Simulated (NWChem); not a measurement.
CH₅AlCl₂O; SMILES of its parts O.[Cl][Al]([Cl])[CH3]

```xyz
10

Al    -0.3773     0.1169     0.0000
Cl     0.7817     0.3597    -1.8100
Cl     0.7817     0.3597     1.8100
C     -2.2700     0.5592     0.0000
H     -2.7823     0.1594    -0.8992
H     -2.7823     0.1594     0.8992
H     -2.4123     1.6600     0.0000
O     -0.1238    -1.8811     0.0000
H      0.4567    -2.0175     0.7844
H      0.4567    -2.0175    -0.7844
```
Atoms are numbered in this order, from 1.

All runs: NWChem. Pople sets run with spherical d functions. All runs use the structure optimised with PBE-D3(BJ)/def2-SVP.

Question: Order these by “orbital gap (eV)”, lowest first: PBE/3-21G; PBE/6-31+G*; PBE/6-311G**; PBE/STO-3G.

Answer: PBE/6-31+G* (5.39), PBE/6-311G** (5.78), PBE/3-21G (6.22), PBE/STO-3G (7.74)
